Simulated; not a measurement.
A set of 12 reactions (ligand exchange), with CCSD(T)/CBS values in kJ/mol:

| reaction | ΔE |
| --- | --- |
| `[SiH3][SiH2][CH2][GaH2]` + `BNC` → `BN(C)[SiH2][SiH3]` + `[CH3][GaH2]` | -23.2 |
| `[CH3][AlH][SnH3]` + `N[SiH](O)F` → `N[SiH](F)[O][SnH3]` + `[CH3][AlH2]` | 7.4 |
| `B[SiH2][CH2][InH2]` + HCl → `[Cl][InH2]` + `B[SiH2]C` | -132.6 |
| `[SiH3]C1C[AsH]1` + `CN[SiH2]O` → `CN([SiH3])[SiH2]O` + `C1C[AsH]1` | -43.7 |
| `B[TeH]` + `NB(O)Cl` → `BOB(N)Cl` + H₂Te | -38.3 |
| `C[SiH2]B(O)O` + `CN[SiH3]` → `C[SiH2]N(C)[SiH3]` + `OBO` | -94.5 |
| `F[C@H]1C[C@@H]1[AlH2]` + `NB(O)F` → `OB(F)[NH][AlH2]` + `FC1CC1` | -98.3 |
| `FC1([SiH3])O[SiH2]1` + `OBCl` → `[SiH3]OBCl` + `FC1O[SiH2]1` | -95.5 |
| `O[Si]([SiH3])([SiH3])S` + `C=C(N)S` → `C=C(N)S[SiH3]` + `O[SiH]([SiH3])S` | -57.3 |
| `FB(F)F` + CH₃OH → `COB(F)F` + H–F | 3.0 |
| `OC[SiH](O)[SiH3]` + `NB(O)O[SiH3]` → `NB(O[SiH3])O[SiH3]` + `OC[SiH2]O` | -94.2 |
| `N=C([SiH3])[SiH2]N` + `OC[SiH2]O` → `OC[SiH2]O[SiH3]` + `N=C[SiH2]N` | -119.3 |

Gas-phase electronic energies from the program, PBE0-D4/def2-TZVP geometries. CBS: MP2 limit from def2 TZ/QZ plus the TZ coupled-cluster correction, frozen cores. This one scheme is used for every species. DFT in def2-TZVPP. B3LYP here is the variant with VWN-RPA as its local correlation; programs differ in this. Elements past krypton have def2 core potentials. For As, Ga, In, Sn, Te outer-core shells are correlated without core-valence functions, which leaves a few kJ/mol of doubt a bond. Scalar relativity is left out up to krypton. Each species was taken in one conformer, which may not be the lowest.

(1) Give the mean, mean absolute and largest difference (level minus CCSD(T)/CBS, kJ/mol) for: r2SCAN-D4, ωB97M-V, r2SCAN, PBE0, B3LYP, HF/def2-TZVPP, MP2/def2-TZVPP, SCS-MP2/def2-TZVPP, CCSD/def2-TZVPP, CCSD(T)/def2-TZVPP, HF/def2-QZVPP, MP2/def2-QZVPP, MP2/CBS(def2), CCSD/CBS(def2). (An estimate is asked.)

The largest T1 diagnostic in the set is 0.015, for `FC1([SiH3])O[SiH2]1` (customary mark 0.02).

CCSD(T)/CBS is a level of theory with its own doubt, and the functionals carry their triple-zeta basis error, so these figures describe this set and don't rank the functionals.

## Answers

(1) The calculation gave: 
| level | mean | mean absolute | largest |
| --- | --- | --- | --- |
| r2SCAN-D4 | 2.7 | 4.9 | -12.2 |
| ωB97M-V | -1.8 | 2.9 | -9.4 |
| r2SCAN | 3.0 | 5.4 | -13.9 |
| PBE0 | 7.7 | 10.0 | 19.1 |
| B3LYP | -0.4 | 6.0 | -24.8 |
| HF/def2-TZVPP | -15.3 | 17.4 | -45.1 |
| MP2/def2-TZVPP | -2.3 | 3.2 | -8.2 |
| SCS-MP2/def2-TZVPP | -5.2 | 5.9 | -10.8 |
| CCSD/def2-TZVPP | -2.2 | 3.2 | -6.3 |
| CCSD(T)/def2-TZVPP | -0.1 | 1.4 | 3.1 |
| HF/def2-QZVPP | -16.4 | 18.5 | -45.1 |
| MP2/def2-QZVPP | -2.6 | 3.4 | -8.9 |
| MP2/CBS(def2) | -2.2 | 3.3 | -8.8 |
| CCSD/CBS(def2) | -2.1 | 2.4 | -5.8 |

Wall times of runs on species here (2 to 16 atoms): PBE0-D4/def2-TZVPP single point (47 runs), 0.15 to 10 s each on 2 to 4 threads, plus one NVIDIA H100 GPU for 3 of the runs; wB97M-V/def2-TZVPP single point (47 runs), 0.55 to 19 s each on 2 to 4 threads, plus one NVIDIA H100 GPU for 3 of the runs; MP2/def2-QZVPP single point (35 runs), 4 to 40 s each on 2 to 4 threads, plus one NVIDIA H100 GPU for 4 of the runs; PBE0-D4/def2-TZVP vibrational analysis (34 runs), 1.2 s to 4.5 min each on 2 to 4 threads, plus one NVIDIA H100 GPU for one of the runs. They ran on various AMD EPYC, Arm Neoverse and Intel Xeon processors (where recorded). Some hosts and some GPUs were shared, and the program was a development build.
